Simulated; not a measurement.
Ideal-gas functions of CH$_{3}$NSSi, SMILES `N#CS[SiH3]` at 298.15 K and 1 bar, from a frequency run at PBE0-D4/def2-TZVP.

Molar mass 89.19 g/mol, point group Cs (symmetry number 1), electronic degeneracy 1, moments of inertia 55.186, 170.386, 219.548 u Å². Harmonic wavenumbers (cm⁻¹, unscaled): 115, 122, 419, 423, 486, 609, 639, 724, 902, 925, 946, 2250, 2271, 2274, 2296.

Use S(trans) = R[1.5 ln M + 2.5 ln T − 1.1517]; rotational temperatures θ = 24.2544 K / I; S(rot) = R[ln(√π/σ · √(T³/θAθBθC)) + 1.5]; for each mode x = 1.438777 ν̃/T, S = R[x/(eˣ − 1) − ln(1 − e⁻ˣ)] and H = RT x/(eˣ − 1); 1 cm⁻¹ = 0.0119627 kJ/mol; R = 8.31446 J/(mol·K).

By hand: the entropy, in J/(mol·K).

Translation 164.9. Rotation: θ = 0.4395, 0.1423, 0.1105 K, giving 109.0. Vibration, mode by mode: 13.32, 12.84, 3.75, 3.69, 2.90, 1.82, 1.62, 1.17, 0.58, 0.53, 0.49, 0.00, 0.00, 0.00, 0.00, in all 42.7. Electronic 0.0. Sum 316.6 J/(mol·K).

By hand: H − E and G − E in kJ/mol, counted from the electronic energy.

Zero-point energy ½ × 15401 × 0.0119627 = 92.1; thermal vibration 7.2; translation, rotation and pV give 4 RT = 9.9. H − E = 109.2 kJ/mol, and G − E = 109.2 − 298.15 × 316.6/1000 = 14.8 kJ/mol.

Vibration gives 13 % of the entropy, 26.2 J/(mol·K) of it from the modes under 150 cm⁻¹: soft modes count most, and the harmonic formula is weakest for them.

Wall times of runs on this molecule (7 atoms): PBE0-D4/def2-TZVP relaxation, 17 s; PBE0-D4/def2-TZVP vibrational analysis, 98 s. They ran on 2 threads of Intel Xeon Platinum 8488C. The hosts were shared, and the program was a development build.
